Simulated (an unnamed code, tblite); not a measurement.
Cost and result up the ladder for HfCp2Br2 (C₁₀H₁₀Br₂Hf) (23 atoms). Total charge 0; singlet. Geometry: PBE-D4/def2-SVP.

```xyz
23

Hf    0.203    0.660   -0.009
C     0.588   -1.604   -1.057
C     1.879   -1.042   -0.845
C     2.018    0.082   -1.720
C     0.814    0.219   -2.457
C    -0.087   -0.807   -2.033
H     0.186   -2.496   -0.564
H     2.637   -1.406   -0.141
H     2.891    0.741   -1.783
H     0.595    1.000   -3.192
H    -1.102   -0.971   -2.416
C    -1.697   -0.720    0.891
C    -2.122    0.629    1.032
C    -1.272    1.264    1.988
C    -0.339    0.296    2.459
C    -0.584   -0.926    1.772
H    -2.157   -1.474    0.240
H    -2.939    1.109    0.482
H    -1.315    2.318    2.288
H     0.453    0.473    3.195
H    -0.038   -1.866    1.921
Br    2.228    1.801    1.114
Br   -0.840    2.720   -1.166
```

The unnamed code on 4 threads of Arm Neoverse V1 on a shared host. Times are rough, summed over both states, and most runs start from the orbitals of an earlier one. PBE0-D4/def2-SVP serves as the yardstick here, not as an exact answer. The other state is a doublet.

In the def2 sets Hf takes a core potential; there is no spin–orbit coupling. The xTB rows come from tblite.

Raw xTB energies of ions are shifted by several eV.

| level | functions | wall time | vertical IE (eV) | difference from PBE0-D4/def2-SVP (eV) |
| --- | --- | --- | --- | --- |
| GFN2-xTB | 77 | – | 12.88 | 4.47 |
| GFN1-xTB | 87 | – | 13.07 | 4.67 |
| PBE-D4/def2-SVP | 286 | 33 s | 8.00 | -0.41 |
| PBE0-D4/def2-SVP | 286 | 74 s | 8.41 | 0.00 |
